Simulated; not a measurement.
Reactions of `C[N]=[Mo](=[O])([OH])[Cl]`.

Computed with an electronic-structure code on PBE0-D4/def2-TZVP structures; ΔE is electronic, products minus reactants. CBS: MP2 limit from def2 TZ/QZ plus the TZ coupled-cluster correction, frozen cores. This one scheme is used for every species. DFT in def2-TZVPP. def2 core potentials past Kr. For Ag, Mo, V outer-core shells are correlated without core-valence functions, which leaves a few kJ/mol of doubt a bond. Scalar relativity is left out up to krypton. One conformer a species, not always the lowest.

| reaction | MP2/CBS(def2) (kcal/mol) | B2PLYP (kcal/mol) | CCSD(T)/def2-SVP (kcal/mol) | CCSD(T)/CBS(def2) (kcal/mol) |
| --- | --- | --- | --- | --- |
| `C[N]=[Mo](=[O])([OH])[Cl]` + H–F → `C[N]=[Mo](=[O])([F])[Cl]` + H₂O | -6.1 | -7.8 | -7.3 | -6.7 |
| `C[N]=[Mo](=[O])([OH])[Cl]` + `C[N](C)[V](=[NH])([NH2])[NH2]` → `C[N]=[Mo](=[O])([OH])[N](C)C` + `[NH]=[V]([NH2])([NH2])[Cl]` | -6.0 | -5.6 | -6.2 | -3.4 |
| `C[N]=[Mo](=[O])([OH])[Cl]` + H–F → `C[N]=[Mo](=[O])([OH])[F]` + HCl | 8.5 | 1.7 | -0.5 | 3.7 |
| `C[N]=[Mo](=[O])([OH])[Cl]` + `CNC` → `C[N]=[Mo](=[O])([OH])[N](C)C` + HCl | 14.5 | 15.1 | 9.9 | 12.7 |
| `C[N]=[Mo](=[O])([OH])[Cl]` + `[F][Ag]` → `C[N]=[Mo](=[O])([OH])[F]` + `[Cl][Ag]` | -22.0 | -25.3 | -27.4 | -24.9 |

Largest T1 diagnostic: 0.031, for `[NH]=[V]([NH2])([NH2])[Cl]`, so its coupled-cluster energy is less sure.

Wall-clock times of runs on species here (2 to 18 atoms): PBE0-D4/def2-TZVPP single point (12 runs), 0.15 to 3.8 s each on 2 to 8 threads, plus one NVIDIA H100 GPU for 2 of the runs; PBE0-D4/def2-TZVP vibrational analysis (10 runs), 0.8 s to 2.5 min each on 2 to 8 threads. They ran on various AMD EPYC and Arm Neoverse processors (where recorded). Some hosts and some GPUs were shared, and the program was a development build.
